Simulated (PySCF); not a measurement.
Species: 2-isopropylpyridine (`C(C)(c1ncccc1)C`). The columns A, B, C and D hold Mulliken, IAO, Hirshfeld and ESP-fitted charges (e) of one PBE0/pcSseg-1 density (PySCF), in a shuffled order. Coordinates in Å (GFN2-xTB); the density's dipole moment is (0.97, -1.40, -0.51) D.

```
atom       x       y       z       A       B       C       D
  C1  -1.777  -0.100   1.457  -0.122  -0.370  -0.195  -0.416
  C2  -1.323  -0.351   0.019  -0.023  +0.075  -0.278  -0.102
  C3  -2.004   0.626  -0.941  -0.122  -0.399  -0.195  -0.415
  C4   0.172  -0.183  -0.072  +0.076  +0.805  +0.082  +0.143
  C5   1.004  -1.227  -0.465  -0.058  -0.734  -0.095  -0.190
  C6   2.370  -1.010  -0.530  -0.033  +0.310  -0.007  -0.121
  C7   2.864   0.241  -0.199  -0.059  -0.601  -0.181  -0.193
  C8   1.954   1.216   0.182  +0.016  +0.439  +0.152  -0.007
  N9   0.652   1.014   0.244  -0.141  -0.702  -0.427  -0.293
 H10  -2.857  -0.200   1.538  +0.039  +0.112  +0.106  +0.136
 H11  -1.310  -0.813   2.133  +0.035  +0.073  +0.108  +0.138
 H12  -1.489   0.903   1.759  +0.035  +0.103  +0.125  +0.151
 H13  -1.582  -1.376  -0.267  +0.037  +0.019  +0.101  +0.125
 H14  -1.699   0.427  -1.966  +0.035  +0.081  +0.108  +0.138
 H15  -3.086   0.530  -0.876  +0.039  +0.119  +0.106  +0.136
 H16  -1.721   1.643  -0.686  +0.035  +0.109  +0.125  +0.151
 H17   0.586  -2.191  -0.717  +0.050  +0.219  +0.084  +0.153
 H18   3.038  -1.804  -0.833  +0.056  +0.083  +0.095  +0.157
 H19   3.921   0.454  -0.234  +0.053  +0.213  +0.093  +0.158
 H20   2.283   2.213   0.451  +0.050  +0.046  +0.095  +0.154
```

Task: Which column most likely holds the ESP-fitted charges?

Result: B. Σ q r misses the density's dipole by 0.02 D (B), 0.54 D (D), 0.80 D (A), 1.66 D (C). Charges fitted to the outside potential are the only set here that is tied to the molecule's multipoles.

Task: And the Hirshfeld charges?

Result: A. The mean sizes are 0.056 e (A), 0.138 e (C), 0.174 e (D), 0.281 e (B), and Hirshfeld charges are commonly the smallest of these schemes.

As computed, A = Hirshfeld, B = ESP-fitted, C = Mulliken, D = IAO. Hydrogens on carbon: Hirshfeld +0.04 to +0.06, ESP-fitted +0.02 to +0.22, Mulliken +0.08 to +0.12, IAO +0.12 to +0.16 e.

The IAO scheme projects the occupied orbitals on a minimal set of polarised atomic orbitals and counts the electrons in each atom's part of it. The Mulliken scheme gives each basis function's population to the atom it is centred on and halves the overlap population of two atoms between them.

One conformer (not necessarily the lowest) at the GFN2-xTB geometry, without solvent, vibrations or thermal averaging.

The run behind these numbers computed NMR shieldings as well. The run took 51 s on one thread of an x86-64 server, on a shared host.

The values belong to the conformer `[CH3:1][CH:2]([CH3:3])[c:4]1[cH:5][cH:6][cH:7][cH:8][n:9]1`: C1–C2–C4–C5 119°.
